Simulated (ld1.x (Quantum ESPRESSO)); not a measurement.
# Cutoff test, promethium (Pm), RRKJ

ld1.x (Quantum ESPRESSO) 7.5 input, shortened:

```
&input
   title='Pm', zed=61., rel=1, dft='REVPBE', iswitch=3,
   config='[Xe] 4f4 5d0 6s0 6p0'
 /
 &inputp
   pseudotype=2, tm=.false., rho0=0.01, lloc=0,
   nlcc=.true., rcore=1.92
 /
4
6P  2  1   0.00   0.00  3.00  3.00  0.0
5D  3  2   0.00   0.00  1.90  1.90  0.0
4F  4  3   4.00   0.00  1.65  1.65  0.0
6S  1  0   0.00   0.00  3.30  3.30  0.0
 &test
   configts(1)='4f4 5d0 6s0 6p0'
 /
```

The pseudo-atom Hamiltonian at the reference potential is diagonalised in spherical Bessel functions j_l(qr) that vanish at 20 bohr, with q² up to the cutoff. All-electron valence levels (Ry): 6p -1.2330, 5d -1.7816, 4f -2.3217, 6s -1.5915.

Task: How do the lowest levels (Ry) of each channel move with the cutoff, and are there ghosts?

Result:

| cutoff (Ry) | p #1 | p #2 | p #3 | d #1 | d #2 | f #1 | f #2 | s #1 | Σ f·Δε (mRy) |
| --- | --- | --- | --- | --- | --- | --- | --- | --- | --- |
| 8 | -16.1277 | -1.1747 | -0.6017 | -1.6808 | -0.7366 | -0.6362 | -0.3810 | -1.5899 | 6741.9 |
| 12 | -25.5531 | -1.2290 | -0.6185 | -1.7622 | -0.7478 | -0.6364 | -0.3811 | -1.5913 | 6741.2 |
| 18 | -26.7574 | -1.2329 | -0.6199 | -1.7681 | -0.7483 | -0.6369 | -0.3814 | -1.5915 | 6739.3 |
| 30 | -26.7855 | -1.2330 | -0.6200 | -1.7755 | -0.7492 | -0.6398 | -0.3830 | -1.5915 | 6727.8 |
| 40 | -26.7878 | -1.2330 | -0.6200 | -1.7807 | -0.7500 | -0.6528 | -0.3922 | -1.5915 | 6675.5 |
| 50 | -26.7899 | -1.2331 | -0.6200 | -1.7815 | -0.7501 | -1.3881 | -0.6130 | -1.5915 | 3734.4 |
| 60 | -26.7904 | -1.2331 | -0.6200 | -1.7816 | -0.7501 | -2.0506 | -0.6224 | -1.5915 | 1084.5 |
| 80 | -26.7910 | -1.2331 | -0.6200 | -1.7816 | -0.7501 | -2.3177 | -0.6242 | -1.5915 | 15.9 |
| 110 | -26.7912 | -1.2331 | -0.6200 | -1.7816 | -0.7501 | -2.3211 | -0.6242 | -1.5915 | 2.5 |
| 140 | -26.7913 | -1.2331 | -0.6200 | -1.7816 | -0.7501 | -2.3215 | -0.6242 | -1.5915 | 0.8 |
| 180 | -26.7914 | -1.2331 | -0.6200 | -1.7816 | -0.7501 | -2.3217 | -0.6242 | -1.5915 | 0.2 |
| 400 | -26.7914 | -1.2331 | -0.6200 | -1.7816 | -0.7501 | -2.3217 | -0.6242 | -1.5915 | 0.0 |

Result: ghost state, extra bound levels that the all-electron valence spectrum of the same l lacks: p at -364.5 eV (a true bound ghost makes a file unfit for plane-wave use); 10 mRy is reached at 90 Ry and 1 mRy at 140 Ry.

5 of 7 tests not solved or not reliable.

Timing: the calculation behind this took 9 s of wall time on one thread (processor not recorded).
